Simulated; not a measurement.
Results of a calculation; reference values are marked as such.
Species: Hf V. Configuration: [Kr] 4d10 4f14 5s1.5 5p6 6s0.5 (fractional occupations, a model configuration).

Code: a radial shooting solver on a logarithmic mesh with Libxc functionals. Model: scalar-relativistic Kohn-Sham, BLYP, spin-polarised, spherical densities, finite nucleus; open shells are filled with parallel spins first (spin-orbit coupling, left out, can overturn this in heavy ions); Fermi nuclear charge, rms radius 5.347 fm.

Energy parts (hartree):
| part | energy |
|---|---|
| total | -15072.9148 |
| kinetic | 16510.4018 |
| electron-nucleus | -37066.6889 |
| Hartree | 5790.4784 |
| exchange-correlation | -307.1061 |

Orbitals (lengths in bohr, moments of r in powers of bohr; <r^-3> diverges for s and p1/2):
orbital	occ.	eigenvalue (hartree)	<r^2>	<r^-3>
1s up	1	-2400.396	0.0004951	-
1s down	1	-2400.393	0.0004951	-
2s up	1	-411.9273	0.007641	-
2s down	1	-411.9255	0.007641	-
2p up	3	-361.9988	0.006283	17780
2p down	3	-361.9969	0.006283	17780
3s up	1	-95.12528	0.04978	-
3s down	1	-95.12351	0.04978	-
3p up	3	-80.20376	0.05040	3923
3p down	3	-80.20196	0.05040	3923
3d up	5	-62.51820	0.04186	510.2
3d down	5	-62.51640	0.04186	510.2
4s up	1	-20.48001	0.2477	-
4s down	1	-20.47677	0.2477	-
4p up	3	-15.58462	0.2820	899.5
4p down	3	-15.58096	0.2819	899.7
4d up	5	-9.25278	0.3326	99.14
4d down	5	-9.24785	0.3323	99.20
5s up	1	-4.09519	1.402	-
5s down	0.5	-4.07393	1.402	-
5p up	3	-2.90006	1.888	128.7
5p down	3	-2.87937	1.890	128.5
4f up	7	-2.27204	0.5651	15.69
4f down	7	-2.26320	0.5621	15.75
5d up	0	-1.51559	3.616	8.151
5d down	0	-1.49704	3.630	8.102
6s up	0.5	-1.36180	7.299	-
6s down	0	-1.34613	7.335	-
6p up	0	-1.06536	9.985	25.72

The highest occupied level is 6s up at -37.056 eV. The configuration is held as typed, so some empty levels lie below it. Summed over all electrons, <r^2> = 31.36 bohr^2, which gives a Langevin (diamagnetic) susceptibility term of -24.8 x 10^-6 cm^3/mol. The spin density at the nucleus is 403.3 e/bohr^3 (1s 1.2, 2s 0.4, 3s 0.3, 4s 0.0, 5s 337.0, 6s 64.5). The electron density at the nucleus is 1.282e+06 e/bohr^3 (large components only). The density falls to 0.001 e/bohr^3 at r = 3.38 bohr. Spin moment in Bohr magnetons: 1.

The run behind this took 0.28 s on one thread (processor not recorded).
